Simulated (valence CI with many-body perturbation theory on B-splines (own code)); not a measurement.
Results of a calculation; reference values are marked as such.
## Lv XCV: input, log and results

Level of theory: configuration interaction combined with many-body perturbation theory (CI+MBPT): four valence electrons over a frozen Dirac-Fock core [Ar], a basis of 6 s, 6 p, 5 d, 5 f, 1 g functions for each j, with the one-electron correlation potential Σ1 (screened to all orders), the two-electron term Σ2, the three-electron term Σ3, Breit, model QED; selected single and double excitations, second order for the rest (own B-spline code, finite nucleus).

Command, and the settings that its task file holds:

```sh
python run_cv.py task.json out
```

```
atom Lv  Z=116  mass_number=293  rms_radius_fm=6.1226
core [Ar]
valence 3d4
avg = 1
basis = S
breit = 1
cap = 10000
capref = 1200
cscale = 1
de = 0.0
dress = 0
eps = 2e-08
h = 0.27
hh = 1
l2 = 3
lcore = 6
maxit = 60
n2 = 5
natural = 1
nlev = 20
nno = [3, 3, 3, 3, 1]
nroot = 26
nsp = [3, 3, 2, 2, 0]
pt2 = 1
qed = 1
rpa = 1
s1 = 1
s2 = 1
s3 = 1
screen = 1
tol = 0.03
```

It took 21 s on 1 thread of Arm Neoverse N1, with other jobs on the host.

Log. The first blocks belong to the next ion, which gives the ionisation energy. Fields: 2J, parity (1 odd), roots, reference size, generating configurations, candidates as configurations/state functions, variational space P, stored matrix elements, Davidson steps; e2 is the range of second-order energies in hartree. The first line gives the box (bohr), its intervals, the orbitals and the steps of their self-consistent field. Window is the range of levels sought, series limit the energy at which the first omitted orbital would enter, core excitation an estimate of the first excitation out of the core, left out the lowest levels not solved, and shifts from estimates the range by which levels moved from their first estimate, all in cm⁻¹.

```
rmax 1.2 intervals 53 orbitals 40 references ['3d4', '3d3 4s', '3d3 4p'] scf 2 t 1.1
2J=3 par=0 roots 2 ref 27 generators 2 cand 795/1922 P 423/999 nnz 0 it 0
2J=3 par=0 roots 2 ref 27 generators 3 cand 388/950 P 675/1675 nnz 0 it 2
   second order: generators 3 cand 136/274 e2 -0.00000 -0.00000
reference levels 556, estimated 5, window 3616444 1/cm; series limit 81410392, core excitation 4520555
2J=0 par=0 roots 1 ref 17 generators 1 cand 42/49 P 348/424 nnz 0 it 0
2J=0 par=0 roots 1 ref 17 generators 2 cand 810/1644 P 443/688 nnz 0 it 0
   second order: generators 3 cand 1097/2241 e2 -0.00001 -0.00001
left out: unestimated 9403299, estimated 4652098, shifts from estimates 0 to 0
operators 1.7
```

The Davidson iterations converged. The settings are bad on purpose, so the numbers may not be properties of the ion.

No measured spectrum was set against this ion. As an estimate, large intervals hold to a few tenths of a per cent, small ones and those within an open d or f shell to about a per cent. The list stops below the first excitations out of the core. Only levels of the ground parity were solved; by the run's estimate the other parity begins above the list, which can be wrong where configurations are misplaced. The start configuration was taken from a lighter ion of the sequence.

* Valence energy: -2317.238 hartree
* Ionisation energy: 15386 eV
* Reference configurations for the orbitals: 3d4, 3d3 4s, 3d3 4p
* Radial orbitals: 40
* Box radius: 1.206 bohr
* Largest variational space: 688
* Lowest levels: (3d3/2^4) J=0 0.0 cm⁻¹

Levels are named by their leading jj configuration (3d3/2^4 stands for four electrons in 3d with j = 3/2), which in mixed levels can hold well under half, so a name can repeat and another be missing.
